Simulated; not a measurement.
C$_{2}$H$_{11}$BSi, closed shell: at the end structure of a reaction step.

in.yaml

```yaml
crystal:
  periodic: [false, false, false]
  atoms:
    - {symbol: B, position_ang: [-0.950336, 0.585479, -0.521853]}
    - {symbol: Si, position_ang: [2.124208, -0.042775, 1.122714]}
    - {symbol: C, position_ang: [-0.389337, -0.192235, -1.753341]}
    - {symbol: C, position_ang: [-1.686145, -0.105039, 0.668840]}
    - {symbol: H, position_ang: [1.204071, 1.012095, 0.619580]}
    - {symbol: H, position_ang: [-0.929909, 1.789316, -0.554352]}
    - {symbol: H, position_ang: [3.423972, 0.068969, 0.414348]}
    - {symbol: H, position_ang: [2.329646, 0.147942, 2.580509]}
    - {symbol: H, position_ang: [1.531381, -1.379458, 0.872143]}
    - {symbol: H, position_ang: [-0.200424, -1.254584, -1.583253]}
    - {symbol: H, position_ang: [-1.167572, -0.124863, -2.529864]}
    - {symbol: H, position_ang: [0.494659, 0.272251, -2.197923]}
    - {symbol: H, position_ang: [-1.550923, 0.409829, 1.623528]}
    - {symbol: H, position_ang: [-1.471473, -1.169055, 0.791225]}
    - {symbol: H, position_ang: [-2.761614, -0.017771, 0.447699]}
basis:
  gaussian: {orbitals: def2-TZVPP}
hamiltonian: {xc: {name: PBE-QIDH}}
```

Run by:

```bash
dft run in.yaml --threads 8 --pin off --events-out ev --progress --plain --max-ram 19148MiB
```

Output of the program:

```
Functional definition: PBE-QIDH
  name "PBE-QIDH"
  cite "Brémond, Sancho-García, Pérez-Jiménez & Adamo, J. Chem. Phys. 141, 031101 (2014) doi:10.1063/1.4890314"
  cite "Perdew, Burke & Ernzerhof, Phys. Rev. Lett. 77, 3865 (1996) doi:10.1103/PhysRevLett.77.3865"
  parameter a = 3^(-1/3)
  parameter c = 1/3
  exchange = (1 - a)*pbe_x + a*exact_x
  correlation = (1 - c)*pbe_c + c*(mp2_os + mp2_ss)
1629 factors; integrals over basis functions are off by at most 1.1e-3 eV
mean field evaluation 1: about -10787.3221 eV, gradient 4.3e1 eV
mean field evaluation 2: about -10787.4346 eV, gradient 4.3e1 eV
mean field evaluation 4: about -10791.9636 eV, gradient 2.2e0 eV
mean field evaluation 8: about -10791.9857 eV, gradient 8.9e-2 eV
mean field evaluation 16: about -10791.9857 eV, gradient 7.0e-5 eV
mean field -10791.98571437 eV, -396.5981599323 hartree, gradient 5.6e-6 eV, S^2 0.000000; 0 other end points of the search recorded, 0 dependent functions left out
8 core orbitals not correlated: weight in the atoms' cores, before any rotation towards them, 1.000 or more for the frozen orbitals, at most 0.000 for the correlated occupied ones
reference -10791.98573014 eV, -396.5981605121 hartree; 13, 13 occupied and 268, 268 virtual orbitals, 1629 factors
second order -18.78984502 eV of doubles, -0.00000000 eV of singles
Total energy: -10798.24901182 eV, -396.8283318682 hartree
```

The run took 3.3 s on 8 CPU threads of an Intel Xeon Platinum 8175M (shared host), with 0.8 GiB of host memory at its peak.
